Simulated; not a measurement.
Family: cubic cages (RSiO1.5)8. Gas-phase values, no solvent. Each species was relaxed from one start; no search for lower structures was made at this level. Multiplicities of some members were assumed.

The numbers are results of PBE-D3(BJ)/def2-SVP run with an electronic-structure code, not measurements. All candidates: neutral, multiplicity 1.

| Item | Result |
|---|---|
| vertical ionisation energy (Delta-SCF) | 7.17 eV |
| HOMO–LUMO gap | 5.47 eV |
| HOMO | -5.53 eV |

Q: Name which member has these values.
(A) (HSiO1.5)8 cube
(B) (OHSiO1.5)8 cube
(C) (SiH3SiO1.5)8 cube
(D) (NH2SiO1.5)8 cube

A: D, (NH2SiO1.5)8 cube. The others give (OHSiO1.5)8 cube: 8.97 eV, 6.26 eV, -7.17 eV; (HSiO1.5)8 cube: 9.25 eV, 6.83 eV, -7.20 eV; (SiH3SiO1.5)8 cube: 8.52 eV, 6.16 eV, -7.09 eV
